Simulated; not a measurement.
Reactions of H₈OSSi₃ (`[SiH3][SiH2]O[SiH2]S`).

Gas-phase electronic energies from the program, PBE0-D4/def2-TZVP geometries. CCSD(T)/CBS adds triple-zeta CCSD(T) − MP2 to the extrapolated MP2 energy (def2 sets, frozen cores). This one scheme is used for every species. Functionals use def2-TZVPP. Elements past krypton have def2 core potentials. For Ge, Se, Te outer-core shells are correlated without core-valence functions, which leaves a few kJ/mol of doubt a bond. Scalar relativity is left out up to krypton. One conformer a species, not always the lowest.

```tsv
reaction	r2SCAN-D4 (kJ/mol)	HF/CBS(def2) (kJ/mol)	B2PLYP (kJ/mol)
`[SiH3][SiH2]O[SiH2]S` + `[NH2][GeH3]` → `[SiH3][SiH2][NH][GeH3]` + `O[SiH2]S`	46	53	45
`[SiH3][SiH2]O[SiH2]S` + `N[SiH3]` → `[SiH3]N[SiH2]S` + `O[SiH2][SiH3]`	51	59	51
`[SiH3][SiH2]O[SiH2]S` + `C=C=CCl` → `C=C=C([SiH3])Cl` + `[SiH3]O[SiH2]S`	-13	-28	-21
`[SiH3][SiH2]O[SiH2]S` + H₂Te → `[SiH3][SiH2][TeH]` + `O[SiH2]S`	31	52	36
`[SiH3][SiH2]O[SiH2]S` + `NN` → `NN[SiH3]` + `[SiH3]O[SiH2]S`	-39	-64	-50
`[SiH3][SiH2]O[SiH2]S` + `CSS` → `CSS[SiH2][SiH3]` + `O[SiH2]S`	33	62	40
`[SiH3][SiH2]O[SiH2]S` + `C[SeH]` → `C[Se][SiH2]S` + `O[SiH2][SiH3]`	46	72	52
`[SiH3][SiH2]O[SiH2]S` + H₂Se → `[SiH3][SiH2][SeH]` + `O[SiH2]S`	31	49	35
`[SiH3][SiH2]O[SiH2]S` + CH₃NH₂ → `CN[SiH2][SiH3]` + `O[SiH2]S`	55	68	56
`[SiH3][SiH2]O[SiH2]S` + `[NH2][Zn][OH]` → `[NH2][Zn][O][SiH3]` + `[SiH3]O[SiH2]S`	-105	-154	-120
```

Question: Give the CCSD(T)/CBS values in the same order. (Estimate.)

Answer: the program gave: 45, 51, -18, 31, -44, 35, 48, 33, 58, -114 kJ/mol.

Largest T1 diagnostic: 0.017, for `[NH2][Zn][OH]`.

Wall times of runs on species here (3 to 13 atoms): PBE0-D4/def2-TZVPP single point (24 runs), 0.25 to 6.5 s each; PBE0-D4/def2-TZVP vibrational analysis (19 runs), 1.5 s to 3.1 min each. They ran on 2 to 4 threads of various AMD EPYC, Arm Neoverse and Intel Xeon processors (where recorded). Some hosts were shared, and the program was a development build.
